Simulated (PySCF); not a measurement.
# Electron correlation in C⁻ (carbon, charge -1)

[He] 2s2 2p3, high-spin 4S determinant. All numbers are calculated (PySCF 2.14, the non-relativistic Hamiltonian (point nucleus), in aug-cc-pwCVTZ (7s6p4d2f, 59 functions)). Frozen: 1s2; 5 electrons correlated.

```
  level  correlation energy (mhartree)
   CCSD                        -114.97
    (T)                          -4.92
CCSD(T)                        -119.89
```

Diagnostics: T1 = 0.020, D1 = 0.0344, largest double amplitude 0.037.

**Question.** Is a single reference adequate?

**Answer.** Yes: T1 lies below 0.03 and no double amplitude reaches 0.07.
